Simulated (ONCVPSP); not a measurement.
**lead: ONCV pseudisation with PBE, fully relativistic reference atom.**

lead (Pb), optimised norm-conserving Vanderbilt (ONCV), made with ONCVPSP 4.0.1 (PBE, fully relativistic). Core [Xe] 4f14 5d10, reference 6s1.75 6p2.25. Waves: 6s: rc 2.05 bohr, ncon 4, nbas 8, qcut 3.8 1/bohr, 2 projectors, debl 2 Ha; 6p: rc 2.20 bohr, ncon 4, nbas 8, qcut 4.5 1/bohr, 2 projectors, debl 1.3 Ha; d scattering state at 0.23 Ha: rc 1.65 bohr, ncon 4, nbas 8, qcut 6.8 1/bohr, 1 projector. Local part: polynomial inside 1.25 bohr (lpopt 5, dvloc0 0 Ha). Core correction: Teter function, fcfact 5, rcfact 1.55.

Open shells are filled in proportion to 2j + 1.

All-electron outer shells of the reference configuration (PBE, scalar-relativistic, ld1.x):

```
shell  level (eV)  outermost node (bohr)  outermost maximum (bohr)
   5p      -86.30                   0.49                      0.88
   5d      -21.62                   0.52                      1.07
   6s      -12.33                   1.01                      1.95
   6p       -3.68                   1.18                      2.63
```

(1) Does the generator finish with these settings?

Results:

(1) No. ONCVPSP 4.0.1 stopped with "ERROR pspot: first pseudo wave function has node, program will stop": the optimised pseudo-wave of the first projector has a node, so the radial equation cannot be inverted for a potential. It happened in the s channel.

Timing: the ONCVPSP run behind this lasted 0.33 s of wall time on one thread (processor not recorded).
